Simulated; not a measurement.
Reactions of `[CH3][Zn][CH2]O`.

Gas-phase electronic energies from the program, PBE0-D4/def2-TZVP geometries. CBS: MP2 limit from def2 TZ/QZ plus the TZ coupled-cluster correction, frozen cores. This one scheme is used for every species, atoms too. Open shells (•) are unrestricted, without spin–orbit coupling. Spin–orbit coupling would lower the free atoms: a little for C, O. Bonds to Zn are less sure, by a few kJ/mol each and by 10 to 20 or more in all where they break to atoms, as the def2 sets lack core-valence functions. Scalar relativity is left out up to krypton. One conformer a species, not always the lowest.

(1) Order these by ΔE at CCSD(T)/CBS, lowest first. (Estimate.)
A. `[CH3][Zn][CH2]O` → 2 C• + 6 H• + O• + Zn (atom)
B. `[CH3][Zn][CH2]O` + H–F → `O[CH2][Zn][F]` + CH₄
C. `[CH3][Zn][CH2]O` + `CC=O` → `[CH3][Zn][CH2]C=O` + CH₃OH
D. `[CH3][Zn][CH2]O` + `NCN` → `NCNCO` + `[CH3][ZnH]`
E. `[CH3][Zn][CH2]O` + H₂S → `O[CH2][Zn][SH]` + CH₄
F. `[CH3][Zn][CH2]O` + H₂ → `O[CH2][ZnH]` + CH₄

Largest T1 diagnostic: 0.017, for Zn (atom).

Results:

(1) E (-124.3 kJ/mol), B (-108.8 kJ/mol), C (-47.3 kJ/mol), F (-35.5 kJ/mol), D (-13.1 kJ/mol), A (+3332.7 kJ/mol).

Wall times of runs on species here: PBE0-D4/def2-TZVP vibrational analysis (10 runs), 0.15 to 85 s each. They ran on 2 to 4 threads of Arm Neoverse V1 or Arm Neoverse V2 (where recorded). Some shared hosts; development build.
